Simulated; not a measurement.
A set of 12 reactions (ligand exchange), with CCSD(T)/CBS values in kJ/mol:

| reaction | ΔE |
| --- | --- |
| `O[SiH2]CCl` + NH₃ → `N[SiH2]CCl` + H₂O | 42.2 |
| `[NH2][Ga]([F])[GeH3]` + HCl → `[F][Ga]([Cl])[GeH3]` + NH₃ | -72.4 |
| `C[N](C)[Hf]([F])([Cl])[N]=C=O` + HI → `C[N](C)[Hf]([F])([Cl])[I]` + `N=C=O` | -22.4 |
| `N[BH][SnH3]` + `C=N` → `C=[N][SnH3]` + `BN` | 6.0 |
| `[NH]=[Nb]([NH2])([OH])[F]` + NH₃ → `[NH]=[Nb]([NH2])([NH2])[OH]` + H–F | 89.9 |
| `C=C[SiH](O)[SiH](O)O` + H–F → `C=C[Si@@H](O)[Si@@H](O)F` + H₂O | -41.4 |
| `N[SiH](Cl)BO` + `N[SiH3]` → `N[SiH](Cl)N[SiH3]` + `BO` | -105.1 |
| `F[Si]([SiH3])([SiH3])Cl` + `[NH2][Sc]([OH])[OH]` → `[NH2][Sc]([OH])[O][SiH3]` + `F[SiH]([SiH3])Cl` | -115.6 |
| `N=[CH][GaH][OH]` + HCl → `[OH][GaH][Cl]` + `C=N` | -145.3 |
| `C=C[SiH](O)[SiH](O)O` + NH₃ → `N[SiH](O)O` + `C=C[SiH2]O` | -86.7 |
| `C[O][GeH]([CH3])[SeH]` + H₂S → `C[O][GeH]([CH3])[SH]` + H₂Se | 10.8 |
| `B[SiH2][InH2]` + `S[CH2][GeH3]` → `BS[CH2][GeH3]` + `[SiH3][InH2]` | -100.3 |

Computed with an electronic-structure code on PBE0-D4/def2-TZVP structures; ΔE is electronic, products minus reactants. CCSD(T)/CBS is the MP2 limit (def2-TZVPP, def2-QZVPP) plus CCSD(T) − MP2 in def2-TZVPP, frozen cores. This one scheme is used for every species. DFT in def2-TZVPP. B3LYP here is the variant with VWN-RPA as its local correlation; programs differ in this. Elements past krypton have def2 core potentials. For Ga, Ge, Hf, I, In, Nb, Sc, Se, Sn outer-core shells are correlated without core-valence functions, which leaves a few kJ/mol of doubt a bond. Scalar relativity is left out up to krypton. Each species was taken in one conformer, which may not be the lowest.

(1) Give the mean, mean absolute and largest difference (level minus CCSD(T)/CBS, kJ/mol) for: r2SCAN-D4, ωB97X-V, B2PLYP, r2SCAN, PBE0, B3LYP, MP2/def2-TZVPP, SCS-MP2/def2-TZVPP, CCSD/def2-TZVPP, CCSD(T)/def2-TZVPP, MP2/def2-QZVPP, SCS-MP2/def2-QZVPP, HF/CBS(def2), MP2/CBS(def2). (An estimate is asked.)

The largest T1 diagnostic in the set is 0.020, for `[NH]=[Nb]([NH2])([OH])[F]` (customary mark 0.02).

CCSD(T)/CBS is a level of theory with its own doubt, and the functionals carry their triple-zeta basis error, so these figures describe this set and don't rank the functionals.

Answers

(1) Computed: 
| level | mean | mean absolute | largest |
| --- | --- | --- | --- |
| r2SCAN-D4 | 1.5 | 4.9 | 17.2 |
| ωB97X-V | 0.8 | 5.5 | 16.1 |
| B2PLYP | -1.3 | 5.4 | 12.4 |
| r2SCAN | 1.3 | 5.1 | 18.4 |
| PBE0 | 3.5 | 6.5 | 16.3 |
| B3LYP | 0.3 | 7.1 | 18.1 |
| MP2/def2-TZVPP | -2.7 | 3.6 | -7.6 |
| SCS-MP2/def2-TZVPP | -3.3 | 5.1 | -12.9 |
| CCSD/def2-TZVPP | -0.6 | 3.5 | -9.0 |
| CCSD(T)/def2-TZVPP | 0.6 | 1.7 | 5.5 |
| MP2/def2-QZVPP | -3.2 | 3.8 | -8.3 |
| SCS-MP2/def2-QZVPP | -4.0 | 4.7 | -13.0 |
| HF/CBS(def2) | -12.5 | 19.1 | -47.8 |
| MP2/CBS(def2) | -3.2 | 4.0 | -9.7 |

Wall times of runs on species here (2 to 15 atoms): PBE0-D4/def2-TZVPP single point (40 runs), 0.15 to 15 s each on 2 to 4 threads, plus one NVIDIA H100 GPU for 7 of the runs; wB97X-V/def2-TZVPP single point (40 runs), 0.4 to 16 s each on 2 to 4 threads, plus one NVIDIA H100 GPU for 7 of the runs; PBE0-D4/def2-TZVP relaxation (40 runs), 0.6 s to 4.5 min each on 2 to 4 threads, plus one NVIDIA H100 GPU for 7 of the runs; PBE0-D4/def2-TZVP vibrational analysis (33 runs), 0.8 s to 4.3 min each on 2 to 4 threads, plus one NVIDIA H100 GPU for 3 of the runs. They ran on various AMD EPYC, Arm Neoverse and Intel Xeon processors (where recorded). Some hosts and some GPUs were shared with other jobs. The program was a development build.
